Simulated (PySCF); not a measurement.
Compound: (EtZn-mu-OH)2, C4H12O2Zn2 (singlet state).
Cartesian coordinates in Å at the PBE0-D3(BJ)/def2-SVP level; atoms count from 1:
```xyz
20
C4H12O2Zn2 angstrom
Zn     1.2493    0.3510   -0.8776
C      3.0587    0.8391   -1.4691
C      4.0973    0.9165   -0.3515
O     -0.4393    1.1657   -0.3699
Zn    -1.5189   -0.4245   -0.0680
C     -3.3609   -0.9198    0.4047
C     -3.7005   -0.7930    1.8884
O      0.1954   -1.2379   -0.4857
H      3.0052    1.8044   -2.0023
H      3.3794    0.1027   -2.2271
H      3.8311    1.6666    0.4115
H      5.1005    1.1887   -0.7262
H      4.2083   -0.0447    0.1773
H     -0.7016    2.0869   -0.3822
H     -3.5412   -1.9548    0.0649
H     -4.0476   -0.2930   -0.1916
H     -3.5611    0.2357    2.2601
H     -4.7476   -1.0698    2.1069
H     -3.0666   -1.4417    2.5158
H      0.4224   -2.1638   -0.5793
```

Method: PySCF 2.14.0, PBE0-D3(BJ)/def2-SVP geometry optimisation, gas phase.

Problem. Which atoms are bound to Zn1, and at what distances?

Solution. 3 atoms: O4 1.942 Å, O8 1.947 Å, C2 1.965 Å. The nearest atom not counted as bound is H10, at 2.53 Å (others tie with it).

Problem. List the angles at Zn1.

Solution. 
| angle | degrees | distance of the outer atoms (Å) |
| --- | --- | --- |
| C2–Zn1–O4 | 140.8 | 3.68 |
| C2–Zn1–O8 | 139.6 | 3.67 |
| O4–Zn1–O8 | 79.6 | 2.49 |

Problem. What is the shape at Zn1?

Solution. Planar: angles 140.8°, 139.6° and 79.6°, sum 360.0°, 0.00 Å off the plane of its three neighbours.

Problem. What are the other bond lengths?

Solution. C2–C3, C6–C7 1.527 Å; C2–H9 and 3 like bonds 1.104 Å; C3–H11 and 5 like bonds 1.103 Å; O4–H14, O8–H20 0.958 Å.

Problem. Give some angles away from the centre.

Solution. Zn1–C2–C3 114.7°, Zn1–O4–Zn5 100.4°.

Point group: near C2, missed by 0.15 Å at most; the miss may be what the optimiser left on a soft mode. Charge 0, singlet. No PBE0-D3(BJ)/def2-SVP frequencies stand behind this structure, so it isn't proved a minimum.

Run time: the PBE0-D3(BJ)/def2-SVP geometry optimisation behind this (20 atoms in its input) needed 2.9 min (wall time) on 2 threads of AMD EPYC 7R43, with a peak memory of 1.2 GiB. The host was shared, so the time is rough.
